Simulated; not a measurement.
Computed with an electronic-structure code on PBE0-D4/def2-TZVP structures; ΔE is electronic, products minus reactants. CBS: MP2 limit from def2 TZ/QZ plus the TZ coupled-cluster correction, frozen cores. Functionals use def2-TZVPP. HSE06 is defined as in plane-wave codes. def2 core potentials past Kr. For Sn outer-core shells are correlated without core-valence functions, which leaves a few kJ/mol of doubt a bond. Each species was taken in one conformer, which may not be the lowest.

Reaction (redistribution): `C[CH](C)[Sn][OH]` + `CC1=CC(C)=[O+][Sn-]([Cl])[O]1` → `CC1=CC(C)=[O+][Sn-]([OH])[O]1` + `C[CH](C)[Sn][Cl]`

| level | ΔE (kJ/mol) | difference from CCSD(T)/CBS |
| --- | --- | --- |
| r2SCAN-D4 | 7.3 | 2.3 |
| CAM-B3LYP-D4 | 5.2 | 0.2 |
| revPBE | 5.9 | 0.9 |
| BLYP | 6.4 | 1.4 |
| HSE06 | 4.3 | -0.7 |
| MP2/def2-SVP | 1.3 | -3.7 |
| SCS-MP2/def2-TZVPP | 3.8 | -1.2 |
| HF/def2-QZVPP | 1.0 | -4.0 |
| MP2/CBS(def2) | 4.7 | -0.3 |
| CCSD/CBS(def2) | 4.0 | -1.0 |
| CCSD(T)/CBS | 5.0 | 0 |

Largest T1 diagnostic among the species: 0.017.

From BLYP to BHLYP (50 % exact exchange), in def2-TZVPP and without D4, ΔE moves by −3.3 kJ/mol. In def2-TZVPP, CCSD(T) changes the Hartree–Fock value by +3.8 kJ/mol (the triples alone add +1.0 kJ/mol) and MP2 changes it by +3.4 kJ/mol.

CCSD(T)/CBS has its own doubt, a few kJ/mol and more with outer-core shells, so smaller differences from it don't rank the levels.

Wall times of runs on species here (12 to 17 atoms): PBE0-D4/def2-TZVPP single point (4 runs), 2.5 to 18 s each on 4 to 8 threads, plus one NVIDIA H100 GPU for 2 of the runs; PBE0-D4/def2-TZVP vibrational analysis (2 runs), 2.6 to 3 min each on 8 threads. They ran on AMD EPYC 7R13 or Arm Neoverse V1. The hosts and some GPUs were shared, and the program was a development build.
